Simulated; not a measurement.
Geometry optimisation, RHF/def2-SVP.

The input (input.yaml):

```yaml
crystal:
  periodic: [false, false, false]
  atoms:
    - { symbol: C, position_ang: [-2.31126, 1.3498, -1.32188] }
    - { symbol: Si, position_ang: [-0.71372, 0.97264, -0.87947] }
    - { symbol: C, position_ang: [0.88307, 0.27644, -0.15712] }
    - { symbol: Si, position_ang: [0.49701, -1.17077, 1.02871] }
    - { symbol: H, position_ang: [-2.4848, 2.14909, -2.03658] }
    - { symbol: H, position_ang: [1.4297, 1.05625, 0.38575] }
    - { symbol: H, position_ang: [1.54338, -0.07548, -0.9582] }
    - { symbol: H, position_ang: [-0.22358, -2.19074, 0.26419] }
    - { symbol: H, position_ang: [-0.36107, -0.65274, 2.09631] }
    - { symbol: H, position_ang: [1.74126, -1.71449, 1.5783] }
basis:
  gaussian: { orbitals: def2-SVP }
hamiltonian:
  xc: hf
relax:
  f_tol: 0.015
  max_steps: 40
```

Launched with:

```bash
$ dft run input.yaml --threads 1 --pin off --max-ram 2048MiB --backend cpu --events-out ev --progress --plain --runs-dir out
```

Q: Where does it end, and by what steps?

A: The forces met the threshold. After 11 steps the energy has fallen by 0.787 eV; H5 moved furthest, 1.05 Å.

```
step  energy less start (eV)  largest force component (eV/Å)  accepted
   0                  0.0000                           3.264       yes
   1                 -0.3415                           1.884       yes
   2                 -0.5125                           1.972       yes
   3                 -0.6094                           2.459       yes
   4                 -0.7318                           0.597       yes
   5                 -0.7589                           0.238       yes
   6                 -0.7774                           0.173       yes
   7                 -0.7841                           0.180       yes
   8                 -0.7865                           0.035       yes
   9                 -0.7864                           0.096        no
  10                 -0.7870                           0.016       yes
  11                 -0.7872                           0.012       yes
```

```xyz
10
Properties=species:S:1:pos:R:3
C -1.863 1.181 -1.150
Si -0.229 1.368 -1.175
C 1.022 0.336 -0.200
Si 0.292 -1.030 0.893
H -2.882 1.401 -1.419
H 1.611 1.027 0.411
H 1.722 -0.097 -0.920
H -0.455 -2.000 0.061
H -0.608 -0.440 1.909
H 1.389 -1.748 1.590
```

Whether the end is a true minimum wasn't checked by a vibrational analysis.

Time of the run: 14 s on 1 thread of AMD EPYC 9R45 96-Core Processor (Zen 5), with other jobs on the host, peak memory 0.18 GiB.
